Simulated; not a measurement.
Th2+, 88 electrons, occupied as [Rn] 5f1 6d0.5 7s0.5 (fractional occupations, a model configuration).

Method: non-relativistic Kohn-Sham, PBE, spin-unpolarised, spherical densities, point nucleus; relativity is left out, which matters for an element this heavy; computed with a radial shooting solver on a logarithmic mesh with Libxc functionals.

Energy parts (hartree):
| part | energy |
|---|---|
| total | -24363.1319 |
| kinetic | 24358.1270 |
| electron-nucleus | -57759.6492 |
| Hartree | 9457.9002 |
| exchange-correlation | -419.5098 |

Orbitals (lengths in bohr, moments of r in powers of bohr; <r^-3> diverges for s and p1/2; r(90%) holds 90 % of the orbital's charge):
| orbital | occ. | eigenvalue (hartree) | <r^-3> | r(90%) |
|---|---|---|---|---|
| 1s | 2 | -3526.891 | - | 0.0299 |
| 2s | 2 | -608.9201 | - | 0.108 |
| 2p | 6 | -588.6314 | 26260 | 0.0957 |
| 3s | 2 | -152.4122 | - | 0.256 |
| 3p | 6 | -142.5458 | 5911 | 0.248 |
| 3d | 10 | -124.1187 | 1072 | 0.223 |
| 4s | 2 | -38.13837 | - | 0.536 |
| 4p | 6 | -33.62902 | 1504 | 0.542 |
| 4d | 10 | -25.23789 | 249.1 | 0.552 |
| 4f | 14 | -13.65978 | 62.78 | 0.563 |
| 5s | 2 | -8.58194 | - | 1.11 |
| 5p | 6 | -6.87622 | 345.3 | 1.17 |
| 5d | 10 | -3.92354 | 46.72 | 1.34 |
| 5f | 1 | -0.73122 | 5.305 | 2.27 |
| 6s | 2 | -1.71046 | - | 2.48 |
| 6p | 6 | -1.23658 | 56.65 | 2.80 |
| 6d | 0.5 | -0.56704 | 4.714 | 4.02 |
| 7s | 0.5 | -0.47766 | - | 5.71 |

The highest occupied level is 7s at -12.998 eV. Summed over all electrons, <r^2> = 69.47 bohr^2, which gives a Langevin (diamagnetic) susceptibility term of -55 x 10^-6 cm^3/mol. The density falls to 0.001 e/bohr^3 at r = 4.37 bohr.

Cost: the run behind this needed 0.21 s (wall time) on one thread (processor not recorded).
